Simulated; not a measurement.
Values are calculated unless marked as measured or tabulated.
Bk II, 96 electrons, occupied as [Rn] 5f9 7s1. Level of theory: scalar-relativistic Kohn-Sham, Slater X-alpha with alpha = 0.791, spin-polarised, spherical densities, point nucleus; open shells are filled with parallel spins first (spin-orbit coupling, left out, can overturn this in heavy ions) (a radial shooting solver on a logarithmic mesh with Libxc functionals).

Normalised radial functions P(r) = r R(r), r in bohr:

```
   r/bohr * 6s down, o 5f down (the largest magnitude, 1.05, reaches the edge; | marks zero, & curves that meet)
0.0005166                             o*
0.0006062                             o *
0.0007114                             o *
0.0008348                             o *
0.0009719                             o *
 0.001141                             o *
 0.001338                             o *
 0.001571                             o  *
 0.001843                             o  *
 0.002163                             o  *
 0.002538                             o  *
 0.002979                             o  *
 0.003468                             o   *
 0.004069                             o   *
 0.004775                             o   *
 0.005604                             o   *
 0.006576                             o  *
 0.007717                             o  *
 0.009056                             o *
  0.01063                             o *
  0.01237                             o*
  0.01452                             &
  0.01704                           * o
  0.01999                          *  o
  0.02346                         *   o
  0.02754                        *    o
  0.03231                        *    o
  0.03792                        *    o
  0.04415                         *   |o
   0.0518                           * |o
  0.06079                             |*o
  0.07134                             |  o*
  0.08372                             |   o *
  0.09825                             |    o  *
   0.1153                             |     *o
   0.1353                             |  *     o
   0.1575                           * |          o
   0.1848                      *      |           o
   0.2169                   *         |            o
   0.2545                    *        |           o
   0.2987                         *   |        o
   0.3505                             |   &
   0.4114                           o |          *
   0.4827                    o        |              *
    0.562             o               |            *
   0.6595        o                    |   *
   0.7739     o               *       |
   0.9082    o     *                  |
    1.066   * o                       |
    1.251  *     o                    |
    1.468     *     o                 |
    1.722           *   o             |
    2.005                 *o          |
    2.353                     o*      |
    2.761                       o  *  |
     3.24                         o  *|
    3.803                           o *
    4.463                            o*
    5.237                            o*
    6.146                             &
    7.154                             &
    8.396                             &
    9.853                             &
    11.56                             &
```

6s down: eigenvalue -59.978 eV, 5 radial nodes at r = 0.0139, 0.0579, 0.149, 0.326, 0.699 bohr, <r> = 1.33 bohr, 90 % of the charge inside 1.89 bohr. 5f down: eigenvalue -9.011 eV, 1 radial node at r = 0.390 bohr, <r> = 1.23 bohr, 90 % of the charge inside 2.01 bohr.

Timing: the run behind this took 0.48 s on one thread (processor not recorded).
